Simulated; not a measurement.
Values are calculated unless marked as measured or tabulated.
Rg, configuration [Rn] 5f14 6d10 7s1 (a chosen configuration; the ground configuration is not known). Level of theory: scalar-relativistic Kohn-Sham, exchange-only PBE, spin-polarised, spherical densities, point nucleus; open shells are filled with parallel spins first (spin-orbit coupling, left out, can overturn this in heavy ions) (a radial shooting solver on a logarithmic mesh with Libxc functionals).

Unscreened Slater integrals over Kohn-Sham orbitals (eV). They are taken over the spin-up orbitals.

| integral | value |
|---|---|
| F0(6d,6d) | 13.133 |
| F2(6d,6d) | 6.7677 |
| F4(6d,6d) | 4.4599 |
| F0(6d,7s) | 10.721 |
| G2(6d,7s) | 3.9201 |
| F0(6d,6p) | 15.583 |
| F2(6d,6p) | 7.3188 |
| G1(6d,6p) | 8.0256 |
| G3(6d,6p) | 5.0278 |
| F0(6d,5f) | 16.862 |
| F2(6d,5f) | 4.7066 |
| F4(6d,5f) | 2.2878 |
| G1(6d,5f) | 1.5526 |
| G3(6d,5f) | 1.3903 |
| G5(6d,5f) | 1.1204 |
| F0(7s,7s) | 9.5032 |
| F0(7s,6p) | 11.747 |
| G1(7s,6p) | 1.2707 |
| F0(7s,5f) | 12.272 |
| G3(7s,5f) | 0.46046 |
| F0(6p,6p) | 20.396 |
| F2(6p,6p) | 11.160 |
| F0(6p,5f) | 23.955 |
| F2(6p,5f) | 9.6703 |
| G2(6p,5f) | 4.6634 |
| G4(6p,5f) | 3.7164 |
| F0(5f,5f) | 33.616 |
| F2(5f,5f) | 17.136 |
| F4(5f,5f) | 11.429 |
| F6(5f,5f) | 8.4962 |

The run behind this took 0.46 s (wall time) on one thread (processor not recorded).
